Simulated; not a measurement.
Reactions of CH$_{7}$BOSSi (`CS[SiH2]BO`).

Computed with an electronic-structure code on PBE0-D4/def2-TZVP structures; ΔE is electronic, products minus reactants. CBS: MP2 limit from def2 TZ/QZ plus the TZ coupled-cluster correction, frozen cores. This one scheme is used for every species. Functionals use def2-TZVPP. For Ge outer-core shells are correlated without core-valence functions, which leaves a few kJ/mol of doubt a bond. Scalar relativity is left out up to krypton. One conformer a species, not always the lowest.

```
                                                         reaction  r2SCAN-D4 (kJ/mol)  CCSD/CBS(def2) (kJ/mol)
                     `CS[SiH2]BO` + `C=O` → `O=C[SiH2]BO` + CH₃SH                  50                       53
               `CS[SiH2]BO` + `[AlH3]` → `OB[SiH2][AlH2]` + CH₃SH                  35                       39
                      `CS[SiH2]BO` + `OBF` → `OBOBF` + `CS[SiH3]`                -136                     -139
              `CS[SiH2]BO` + `CC(=N)S` → `CC(=N)SBO` + `CS[SiH3]`                 -95                      -91
      `CS[SiH2]BO` + `Cl[CH2][GeH3]` → `OBCCl` + `CS[SiH2][GeH3]`                 -89                      -82
                      `CS[SiH2]BO` + `NCS` → `OBNCS` + `CS[SiH3]`                -150                     -147
                  `CS[SiH2]BO` + `BC=C` → `BC(=C)BO` + `CS[SiH3]`                 -44                      -45
`CS[SiH2]BO` + `[SiH3]S[SiH2]S` → `OBS[SiH3]` + `CS[SiH2][SiH2]S`                 -41                      -30
       `CS[SiH2]BO` + `[NH2][AlH2]` → `CS[SiH2][AlH][NH2]` + `BO`                 -30                      -29
```

Task: Give the CCSD(T)/CBS values in the same order. (Best estimate.)

Result: the program gave: 52, 40, -135, -92, -82, -147, -45, -34, -30 kJ/mol.

Largest T1 diagnostic: 0.017, for `O=C[SiH2]BO`.

Wall times of runs on species here (4 to 13 atoms): PBE0-D4/def2-TZVPP single point (24 runs), 0.35 to 10 s each; r2SCAN-D4/def2-TZVPP single point (24 runs), 0.65 to 12 s each; PBE0-D4/def2-TZVP relaxation (24 runs), 1.1 s to 2.5 min each; CCSD(T)/def2-TZVPP single point (24 runs), 0.85 s to 15 min each; PBE0-D4/def2-TZVP vibrational analysis (18 runs), 4 s to 3 min each. They ran on 2 to 4 threads of various AMD EPYC, Arm Neoverse and Intel Xeon processors (where recorded). Some hosts were shared, and the program was a development build.
